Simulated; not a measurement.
Results of a calculation; reference values are marked as such.
Species: Ce V. Configuration: [Xe].

Code: a radial shooting solver on a logarithmic mesh with Libxc functionals. Model: scalar-relativistic Kohn-Sham, r2SCAN, spin-unpolarised, spherical densities, finite nucleus; meta-GGA in the generalised Kohn-Sham scheme; Fermi nuclear charge, rms radius 4.8771 fm.

Energy parts (Ry):
total: -17716.8430
kinetic: 18778.3918
electron-nucleus: -42738.8204
Hartree: 6660.3068
exchange-correlation: -416.7212

Orbitals (lengths in bohr, moments of r in powers of bohr):
orbital  occ.  eigenvalue (Ry)      <r^4>   <1/r>      <r^2>
1s          2        -2967.668  1.778e-06   63.33  0.0008212
2s          2        -479.3624  0.0002933   14.61    0.01306
2p          6        -429.4162  0.0002150   13.83    0.01042
3s          2        -106.4257    0.01184   5.316    0.08840
3p          6        -90.45078    0.01240   5.027    0.08853
3d         10        -67.77461    0.01035   4.759    0.07581
4s          2        -24.35383     0.3002   2.214     0.4552
4p          6        -19.08625     0.3909   2.046     0.5123
4d         10        -11.47157     0.6391   1.793     0.6291
4f          0         -3.41751      2.967   1.311      1.163
5s          2         -5.87119      8.271  0.9019      2.406
5p          6         -4.45517      13.21  0.7958      3.022
5d          0         -2.54596      36.11  0.6223      4.878
6s          0         -1.99876      167.8  0.4234      10.91

The highest occupied level is 5p at -60.616 eV. Summed over all electrons, <r^2> = 34.77 bohr^2, which gives a Langevin (diamagnetic) susceptibility term of -27.5 x 10^-6 cm^3/mol. For comparison, the ionisation energy in NIST's Atomic Spectra Database is 65.6 eV (semi-empirical). In exact Kohn-Sham theory the highest level is minus the ionisation energy, but local and semilocal functionals leave it too shallow, through self-interaction and a potential that decays too fast; potentials with the right tail come closer. The density falls to 0.001 e/bohr^3 at r = 3.29 bohr. The electron density at the nucleus is 3.976e+05 e/bohr^3 (large components only).

Timing: the calculation behind this needed 0.14 s on one thread (processor not recorded).
